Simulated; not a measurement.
Results of a calculation; reference values are marked as such.
Valence configurations of Cf II (all share [Rn]). Code: a radial shooting solver on a logarithmic mesh with Libxc functionals. Model: scalar-relativistic Kohn-Sham, r2SCAN, spin-polarised, spherical densities, finite nucleus; open shells are filled with parallel spins first (spin-orbit coupling, left out, can overturn this in heavy ions); meta-GGA in the generalised Kohn-Sham scheme; Fermi nuclear charge, rms radius 5.84 fm (estimated from 0.836 A^(1/3) + 0.57 fm). Energies are relative to 5f10 7s1; eigenvalues in eV for spin up.

valence          E (eV)  moment (Bohr magnetons)    e(5f)    e(6d)   e(7p)    e(7s)
5f10 7s1          0.000                        5  -11.901        -       -   -9.849
5f9.5 7s1.5       0.716                        5  -14.936        -       -  -10.452
5f11              1.991                        3   -6.726        -       -        -
5f9 7s2           2.070                        5  -18.062        -       -  -10.988
5f9.5 6d1 7s0.5   2.696                        6  -13.554   -7.151       -   -9.861
5f9 6d1 7s1       3.059                        7  -16.448   -8.301       -  -10.900
5f8 6d1 7s2       8.337                        7  -22.921  -10.494       -  -11.952
5f8 6d1 7s1 7p1  11.937                        9  -24.285  -11.792  -7.547  -13.365
5f8 7s2 7p1      12.790                        7  -26.194        -  -7.798  -13.563
5f8 7s1 7p2      16.509                        9  -27.395        -  -8.713  -14.775

NIST lists [Rn] 5f10 7s1 as the ground configuration; this level of theory agrees among the configurations tried. The energies are those of spherical high-spin densities, not of single terms.

Cost: 10 timed runs behind this took 0.4 to 0.48 s of wall time each (median 0.44 s), on one thread (processor not recorded).
